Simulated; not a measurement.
Hs II, configuration [Rn] 5f14 6d5 7s2. Method: Dirac Kohn-Sham, PBEsol, spin-unpolarised, spherical densities, finite nucleus; open shells are shared between the two j in proportion to 2j + 1; Fermi nuclear charge, rms radius 5.97 fm (estimated from 0.836 A^(1/3) + 0.57 fm); computed with a radial shooting solver on a logarithmic mesh with Libxc functionals.

Normalised radial functions P(r) = r R(r) (large component), r in bohr:

```
   r/bohr * 6p1/2, o 7s1/2, + 6d3/2 (the largest magnitude, 1.12, reaches the edge; | marks zero, & curves that meet)
 0.000542                             +&
 0.000636                             +&
0.0007404                             +&
0.0008689                             +&
 0.001012                             +&
 0.001178                             +&
 0.001382                             +&
 0.001609                             +&
 0.001888                             +&
 0.002198                             +o*
 0.002579                             + &
 0.003003                             + &
 0.003496                             + &
 0.004102                             + o*
 0.004775                             +o *
 0.005604                             +o *
 0.006524                             +o  *
 0.007595                             +o  *
 0.008913                             +o   *
  0.01038                             &    *
  0.01218                             &    *
  0.01418                            o|+    *
   0.0165                            o|+    *
  0.01937                           o |+    *
  0.02254                           o |+   *
  0.02646                           o | + *
   0.0308                           o | +*
  0.03614                           o |* +
  0.04208                            &|  +
  0.04898                         *   o   +
  0.05748                       *     |o   +
  0.06692                     *       | o  +
  0.07853                     *       |  o+
  0.09142                       *     |  &
   0.1064                          *  | &
   0.1249                             & *
   0.1454                          +o |      *
   0.1706                        +o   |         *
   0.1986                       + o   |         *
   0.2331                       +  o  |     *
   0.2714                          +  &
   0.3159                     *       +  o
   0.3707               *             |    +o
   0.4316              *              |    o  +
   0.5065                    *        | o      +
   0.5896                           o |*      +
   0.6864                       o     |  +        *
   0.8055                    o     +  |                     *
   0.9377                    +o       |                          *
      1.1              +          o   |                          *
    1.281           +                 | o                    *
    1.491         +                   |       o        *
     1.75          +                  |          *  o
    2.038            +                |     *          o
    2.391               +             |  *              o
    2.784                   +         |*              o
    3.267                      +      *            o
    3.803                         +   *        o
    4.427                          +  *     o
    5.195                            +*  o
    6.048                            +*o
    7.097                             &o
    8.262                             &
```

6p1/2: eigenvalue -81.297 eV, 4 radial nodes at r = 0.0386, 0.117, 0.269, 0.585 bohr, <r> = 1.11 bohr, 90 % of the charge inside 1.59 bohr. 7s1/2: eigenvalue -15.743 eV, 6 radial nodes at r = 0.0111, 0.0481, 0.125, 0.270, 0.552, 1.22 bohr, <r> = 2.60 bohr, 90 % of the charge inside 3.75 bohr. 6d3/2: eigenvalue -15.523 eV, 3 radial nodes at r = 0.121, 0.313, 0.750 bohr, <r> = 1.88 bohr, 90 % of the charge inside 2.85 bohr.

Time and hardware: the run behind this took 0.28 s of wall time on one thread (processor not recorded).
